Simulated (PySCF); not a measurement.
Intended: C$_{2}$H$_{8}$AsGa, triplet, geometry from GFN2-xTB (such geometries of metal compounds can be far from the true shape) (a higher spin typed on purpose: for a closed-shell molecule this is an excited state), PySCF with TPSS/6-31G.

Here is a job for PySCF.
```python
from pyscf import gto, scf, dft

mol = gto.Mole()
mol.atom = '''
Ga    0.04607044   -1.27816835   -0.09954551
C     2.09020801   -0.85300162   -0.67472776
H     2.67853899   -1.77260718   -0.69303153
H     2.52205301   -0.17678481    0.06648283
H     2.14779882   -0.38424156   -1.65909832
C    -0.44241958   -1.15311323    2.00659753
C    -0.44241958   -1.15311323    2.00659753
H    -0.32130904   -2.12808353    2.48294604
H    -1.46712377   -0.81260308    2.16806657
H     0.24494264   -0.44661810    2.47728876
As   -0.44759291    1.65780884   -0.23721794
H    -1.89646500    1.25104063   -0.19566326
H    -0.45278401    1.42211411   -1.72410683
'''
mol.basis = '6-31g'
mol.spin = 2
mol.verbose = 4
mol.build()

mf = dft.UKS(mol)
mf.xc = 'tpss'
mf.kernel()
mf.analyze()
```

It wrote (shortened):

```
PySCF version 2.14.0

[INPUT] verbose = 4
[INPUT] num. atoms = 13
[INPUT] num. electrons = 90
[INPUT] charge = 0
[INPUT] spin (= nelec alpha-beta = 2S) = 2
[INPUT] symmetry False subgroup None
[INPUT] Mole.unit = angstrom
[INPUT] Symbol           X                Y                Z      unit          X                Y                Z       unit  Magmom
[INPUT]  1 Ga     0.046070440000  -1.278168350000  -0.099545510000 AA    0.087060514038  -2.415388122587  -0.188113750830 Bohr   0.0
[INPUT]  2 C      2.090208010000  -0.853001620000  -0.674727760000 AA    3.949920682272  -1.611939445610  -1.275050675041 Bohr   0.0
[INPUT]  3 H      2.678538990000  -1.772607180000  -0.693031530000 AA    5.061705105069  -3.349742096638  -1.309639787388 Bohr   0.0
[INPUT]  4 H      2.522053010000  -0.176784810000   0.066482830000 AA    4.765989460535  -0.334074873883   0.125634340686 Bohr   0.0
[INPUT]  5 H      2.147798820000  -0.384241560000  -1.659098320000 AA    4.058751540464  -0.726111314076  -3.135241438526 Bohr   0.0
[INPUT]  6 C     -0.442419580000  -1.153113230000   2.006597530000 AA   -0.836051838345  -2.179068195313   3.791919773929 Bohr   0.0
[INPUT]  7 C     -0.442419580000  -1.153113230000   2.006597530000 AA   -0.836051838345  -2.179068195313   3.791919773929 Bohr   0.0
[INPUT]  8 H     -0.321309040000  -2.128083530000   2.482946040000 AA   -0.607186086947  -4.021495041898   4.692087997673 Bohr   0.0
[INPUT]  9 H     -1.467123770000  -0.812603080000   2.168066570000 AA   -2.772462116139  -1.535597269178   4.097052037125 Bohr   0.0
[INPUT] 10 H      0.244942640000  -0.446618100000   2.477288760000 AA    0.462874505828  -0.843985891274   4.681397287863 Bohr   0.0
[INPUT] 11 As    -0.447592910000   1.657808840000  -0.237217940000 AA   -0.845828015197   3.132804674483  -0.448276938434 Bohr   0.0
[INPUT] 12 H     -1.896465000000   1.251040630000  -0.195663260000 AA   -3.583799454823   2.364124161403  -0.369749974040 Bohr   0.0
[INPUT] 13 H     -0.452784010000   1.422114110000  -1.724106830000 AA   -0.855637772482   2.687406185780  -3.258089718192 Bohr   0.0

WARN: Atoms [5 6] have the same coordinates

WARN: Atoms [6 5] have the same coordinates

Traceback (most recent call last):
  File "input.py", line 22, in <module>
  File "site-packages/pyscf/gto/mole.py", line 2624, in build
  File "site-packages/pyscf/gto/mole.py", line 2854, in dump_input
  File "site-packages/pyscf/gto/mole.py", line 2440, in enuc
  File "site-packages/pyscf/gto/mole.py", line 1545, in classical_coulomb_energy
RuntimeError: Ill geometry
```

Question: Find the mistake and give the fix.

Answer: The line of atom 6 was pasted twice. The program stops before any SCF cycle: `RuntimeError: Ill geometry`. Mend: delete the second copy.
```diff
-C    -0.44241958   -1.15311323    2.00659753
```
The mended run converges to -4240.89071 Eh.
